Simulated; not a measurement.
Exchange energies: the exact (Fock) value of the Kohn-Sham orbitals and density-functional approximations, as 100 (|E| - |E exact|)/|E exact|, negative where the magnitude is too small. Species: C2+ [He] 2s2; Mg2+ [Ne]; Si4+ [Ne]. All-electron calculation, non-relativistic Kohn-Sham, LDA (Slater exchange, Perdew-Wang correlation), spin-polarised, spherical densities, point nucleus. Program: a radial shooting solver on a logarithmic mesh with Libxc functionals. Every spin shell is full or empty, so the densities are truly spherical. Functionals are evaluated on that one density, not self-consistently.

functional            C2+      Mg2+      Si4+
exact (hartree)  -4.27983  -15.5947  -19.1312
LDA                -12.82     -8.64     -8.56
PBE                 -0.94     -0.53     -0.70
PBEsol              -5.26     -3.69     -3.76
RPBE                +0.62     +0.17     -0.03
PW91                -0.61     -0.12     -0.28
PW86                +0.75     +0.65     +0.41
OPTX                -0.01     +0.05     -0.02
B86b                -0.08     +0.15     -0.03
G96                 -0.14     +0.19     +0.07
EV93                +4.63     +1.75     +1.43
APBE                +0.63     +0.68     +0.48
TPSS                +0.51     +0.40     +0.23
Tao-Mo              +0.67     +0.10     -0.12

Run times: 3 timed runs behind this took 0.09 to 0.12 s of wall time each, on one thread (processor not recorded).
